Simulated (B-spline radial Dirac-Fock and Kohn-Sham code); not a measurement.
**Np: N4-O23O23 lines in intermediate coupling**

System: atomic neptunium in the configuration [Rn] 5f4 7s2 7p1 (an excited configuration).

Input of the calculation (task.json; shells as n, l, electrons):

```json
{"items": [{
  "Z": 93,
  "q": 0,
  "cfg": [[1, 0, 2], [2, 0, 2], [2, 1, 6], [3, 0, 2], [3, 1, 6], [3, 2, 10], [4, 0, 2], [4, 1, 6], [4, 2, 10], [4, 3, 14], [5, 0, 2], [5, 1, 6], [5, 2, 10], [5, 3, 4], [6, 0, 2], [6, 1, 6], [7, 0, 2], [7, 1, 1]],
  "A": 237,
  "rrms": 5.7436,
  "do": ["binding", "quiet", "double"]
}]}
```

Command: `python xray_run.py task.json out`

Level of theory: ΔSCF Dirac-Fock with Breit, self-energy and vacuum polarisation, finite nucleus, configuration average; a radial atomic solver. The two-hole levels come from diagonalising the Coulomb interaction among the jj configurations; intensities are independent-particle Coulomb rates. Kinetic energies are from the vacuum level. The model has no electron correlation. Open outer shells are spectators and are not coupled to the holes.

| kinetic energy (eV) | J | leading jj holes (weight) | leading LS term (weight) |
| --- | --- | --- | --- |
| 240.8 | 0 | O2O2 (1.00) | ³P0 (0.63) |
| 300.8 | 2 | O2O3 (1.00) | ¹D2 (0.70) |
| 303.6 | 1 | O2O3 (1.00) | ³P1 (1.00) |
| 355.8 | 0 | O3O3 (1.00) | ¹S0 (0.63) |
| 361.2 | 2 | O3O3 (1.00) | ³P2 (0.70) |

The intensity is shared as follows: 300.8 eV 65.3 %, 361.2 eV 19.6 %, 240.8 eV 13.3 %, 303.6 eV 1.0 %, 355.8 eV 0.8 %.

The strongest line, by its leading LS label ¹D2, lies at 300.8 eV. The mean weight of the leading component is 1.00 in jj and 0.73 in LS coupling, so jj labels describe these levels better.
